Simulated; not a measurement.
Reactions of `[NH2][Al]([F])[PH2]`.

Gas-phase electronic energies from the program, PBE0-D4/def2-TZVP geometries. CBS: MP2 limit from def2 TZ/QZ plus the TZ coupled-cluster correction, frozen cores. This one scheme is used for every species. DFT in def2-TZVPP. B3LYP here is the variant with VWN-RPA as its local correlation; programs differ in this. One conformer a species, not always the lowest.

| reaction | ωB97X-V (kJ/mol) | B3LYP-D4 (kJ/mol) | MP2/CBS(def2) (kJ/mol) |
| --- | --- | --- | --- |
| `[NH2][Al]([F])[PH2]` + `CO[SiH2]SC` → `C[S][Al]([NH2])[F]` + `CO[SiH2]P` | -4 | -4 | -2 |
| `[NH2][Al]([F])[PH2]` + `[SiH3]N[SiH2]Cl` → `[NH2][Al]([F])[NH][SiH3]` + `P[SiH2]Cl` | 1 | 0 | 1 |
| `[NH2][Al]([F])[PH2]` + SiH₄ → `[NH2][Al]([F])[SiH3]` + PH₃ | 37 | 37 | 47 |
| `[NH2][Al]([F])[PH2]` + H₂O → `[NH2][Al]([OH])[F]` + PH₃ | -83 | -85 | -81 |

Problem. Give the CCSD(T)/CBS values in the same order. (Estimate.)

Solution. Computed: -3, 1, 40, -80 kJ/mol.

Largest T1 diagnostic: 0.013, for PH₃.

Wall times of runs on species here: PBE0-D4/def2-TZVP vibrational analysis (9 runs), 0.8 s to 2.7 min each. They ran on 2 threads of various AMD EPYC, Arm Neoverse and Intel Xeon processors (where recorded), plus one NVIDIA H100 GPU for one of the runs. Some shared hosts and GPUs; development build.
